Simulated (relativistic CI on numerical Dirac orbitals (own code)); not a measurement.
# Md3+: sensitivity of the levels to the model

Base calculation: Dirac-Coulomb-Breit CI, separate exchange-only KLI orbitals for each configuration, model QED, valence Slater integrals scaled by 0.85, P86 correlation energy added to each configuration.

Configuration list (outside the closed core [Xe] 4f14 5d10 6s2): 5f¹²6p⁶, 5f¹¹6p⁶6d, 5f¹¹6p⁶7s, 5f¹¹6p⁶7p, 5f¹²6p⁵6d, 5f¹⁴6p⁴, 5f¹³6p⁵, 5f¹¹6p⁶8s, 5f¹¹6p⁶6f, 5f¹⁰6p⁶7s², 5f¹¹6p⁶8p, 5f¹²6p⁵7s, 5f¹³6p⁴7p, 5f¹²6p⁵8s, 5f¹²6p⁴7s². Levels of other configurations are missing.

The lowest level and the first level of each name with at least 55 % of one term (blank where a level has no safe partner in the second run):

| Level | Base (cm⁻¹) | Shift (cm⁻¹) |
| --- | --- | --- |
| 5f¹²6p⁶ ³H6 | 0.0 | 0.0 |
| 5f¹²6p⁶ ³F4 | 3319.3 | +621.1 |
| 5f¹²6p⁶ ³H5 | 15079.1 | +15.3 |
| 5f¹²6p⁶ ³F3 | 19728.0 | +765.6 |
| 5f¹²6p⁶ ³P0 | 31238.7 | +4645.2 |
| 5f¹²6p⁶ ³H4 | 33240.2 |  |
| 5f¹²6p⁶ ¹I6 | 34750.4 | +3580.5 |
| 5f¹²6p⁶ ³P1 | 37535.3 | +3871.6 |
| 5f¹¹6p⁶6d ⁵G°6 | 66910.9 | -3507.3 |
| 5f¹¹6p⁶6d ⁵H°7 | 68669.5 | -3373.6 |
| 5f¹²6p⁶ ¹S0 | 72495.8 | +7833.0 |
| 5f¹¹6p⁶6d ⁵L°10 | 75285.8 | -2862.1 |
| 5f¹¹6p⁶6d ⁵K°9 | 77310.3 | -2611.2 |
| 5f¹¹6p⁶7s ⁵I°8 | 77483.6 | -2561.3 |
| 5f¹¹6p⁶6d ⁵L°9 | 90893.3 | -2850.6 |

Correlation outside the listed configurations is missing or only estimated: errors of thousands of cm⁻¹ between configurations and terms are usual at this charge. Rates and lifetimes follow the computed energies and can be off by large factors. The fine structure of a lone outer electron comes out too small, for d and f at times inverted, and misplaced configurations move strength between like terms.

**Question.** One thing was changed in a second run, which moved the levels as shown. Which?
A. valence Slater integrals scaled by 0.75
B. Slater integrals left unscaled
C. only the first 3 configurations
D. QED terms removed
E. configuration mixing switched off
F. Breit term removed

**Answer.** B. Slater integrals left unscaled. Scaling acts on the splittings between terms and on the mixing, and leaves the fine structure of pure LS terms nearly alone; in jj coupling it moves the levels of one term differently.

LS names give the leading component of a level, which can be under half, so a name can repeat, a term be missing and a line seem to break the LS rules.

Time and hardware: two timed runs behind this needed 5.1 s of wall time each, on one thread (processor not recorded).
